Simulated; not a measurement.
Reactions of `B[SiH](C)CC`.

Program: an electronic-structure code. Geometries: PBE0-D4/def2-TZVP. ΔE: electronic, gas phase. CCSD(T)/CBS adds triple-zeta CCSD(T) − MP2 to the extrapolated MP2 energy (def2 sets, frozen cores). This one scheme is used for every species. Functionals use def2-TZVPP. def2 core potentials past Kr. For Ge, I, Sn outer-core shells are correlated without core-valence functions, which leaves a few kJ/mol of doubt a bond. Scalar relativity is left out up to krypton. One conformer a species, not always the lowest.

| reaction | ωB97M-V (kJ/mol) | PBE-D4 (kJ/mol) | CCSD(T)/CBS(def2) (kJ/mol) |
| --- | --- | --- | --- |
| `B[SiH](C)CC` + H₂S → `B[SiH](C)S` + `CC` | -72 | -75 | -73 |
| `B[SiH](C)CC` + `C[O][SnH]([F])[Cl]` → `[BH2][SnH]([Cl])[O]C` + `CC[SiH](C)F` | -112 | -96 | -110 |
| `B[SiH](C)CC` + `[AlH2][SiH3]` → `[BH2][AlH][SiH3]` + `CC[SiH2]C` | -2 | -4 | -3 |
| `B[SiH](C)CC` → `CB(C)C[SiH3]` | -123 | -119 | -116 |
| `B[SiH](C)CC` + `[F][GeH]1[CH2][O]1` → `[BH2][GeH]1[CH2][O]1` + `CC[SiH](C)F` | -131 | -134 | -139 |
| `B[SiH](C)CC` + H₂O → `B[SiH](C)CO` + CH₄ | 51 | 47 | 59 |
| `B[SiH](C)CC` + `[F][GeH2][SiH2][SiH3]` → `[BH2][GeH2][SiH2][SiH3]` + `CC[SiH](C)F` | -118 | -110 | -125 |
| `B[SiH](C)CC` + `C=N` → `B[SiH](C)N=C` + `CC` | -50 | -47 | -49 |
| `B[SiH](C)CC` + H–F → `CC[SiH](C)F` + BH₃ | -174 | -147 | -166 |
| `B[SiH](C)CC` + HI → `CCI` + `B[SiH2]C` | 32 | 28 | 25 |

Largest T1 diagnostic: 0.018, for `[BH2][GeH]1[CH2][O]1`.

Wall times of runs on species here (2 to 16 atoms): PBE-D4/def2-TZVPP single point (25 runs), 0.2 to 7 s each; B97M-V/def2-TZVPP single point (20 runs), 0.45 to 23 s each; PBE0-D4/def2-TZVP relaxation (25 runs), 0.6 s to 6.3 min each; CCSD(T)/def2-TZVPP single point (25 runs), 0.25 s to 19 min each. They ran on 2 to 4 threads of various AMD EPYC, Arm Neoverse and Intel Xeon processors (where recorded). Some hosts were shared, and the program was a development build.
